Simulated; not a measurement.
Reactions of C2H6OSi2, SMILES `O=C=C([SiH3])[SiH3]`.

Calculated with an electronic-structure code (gas phase, PBE0-D4/def2-TZVP geometries, no zero-point term in ΔE). CBS: MP2 limit from def2 TZ/QZ plus the TZ coupled-cluster correction, frozen cores. This one scheme is used for every species, atoms too. DFT in def2-TZVPP. No spin–orbit coupling; open shells (•) take unrestricted orbitals. Spin–orbit coupling would lower the free atoms: a little for C, O, Si. Each species was taken in one conformer, which may not be the lowest. Close contacts that the SMILES don't draw, and that count in the energies: H···Si 1.61 Å in `C[SiH]1[SiH2]C1=O`.

| reaction | CCSD(T)/CBS(def2) (kJ/mol) |
| --- | --- |
| `O=C=C([SiH3])[SiH3]` → `[SiH3]C1=C[SiH2]O1` | 9 |
| `O=C=C([SiH3])[SiH3]` + `NBO` → `NBO[SiH3]` + `O=C=C[SiH3]` | -51 |
| `O=C=C([SiH3])[SiH3]` + `FC1NCO1` → `FC1OCN1[SiH3]` + `O=C=C[SiH3]` | -10 |
| `O=C=C([SiH3])[SiH3]` → `O=C1C[SiH]1[SiH3]` | ? |
| `O=C=C([SiH3])[SiH3]` → 2 C• + 6 H• + O• + 2 Si• | ? |
| `O=C=C([SiH3])[SiH3]` + `BNC=C` → `BN([SiH3])C=C` + `O=C=C[SiH3]` | ? |
| `O=C=C([SiH3])[SiH3]` + H₂ → `O=C=C[SiH3]` + SiH₄ | 18 |
| `O=C=C([SiH3])[SiH3]` → `O=C=C[SiH3]` + `[SiH2]` | 274 |
| `O=C=C([SiH3])[SiH3]` → `O[SiH2]C#C[SiH3]` | -59 |
| `O=C=C([SiH3])[SiH3]` → `C[SiH]1[SiH2]C1=O` | 177 |

(1) Fill in the missing values. (An estimate is asked.)

Largest T1 diagnostic: 0.019, for `C[SiH]1[SiH2]C1=O`.

## Answers

(1) The calculation gave: `O=C=C([SiH3])[SiH3]` → `O=C1C[SiH]1[SiH3]`: +158.7 kJ/mol; `O=C=C([SiH3])[SiH3]` → 2 C• + 6 H• + O• + 2 Si•: +4054.9 kJ/mol; `O=C=C([SiH3])[SiH3]` + `BNC=C` → `BN([SiH3])C=C` + `O=C=C[SiH3]`: +5.3 kJ/mol.

Wall times of runs on species here (2 to 13 atoms): PBE0-D4/def2-TZVPP single point (15 runs), 0.05 to 4 s each on 2 to 4 threads, plus one NVIDIA H100 GPU for one of the runs; PBE0-D4/def2-TZVP vibrational analysis (12 runs), 0.15 s to 2.8 min each on 2 to 4 threads, plus one NVIDIA H100 GPU for one of the runs. They ran on various AMD EPYC and Arm Neoverse processors (where recorded). Some hosts and some GPUs were shared, so the times are rough. The program was a development build.
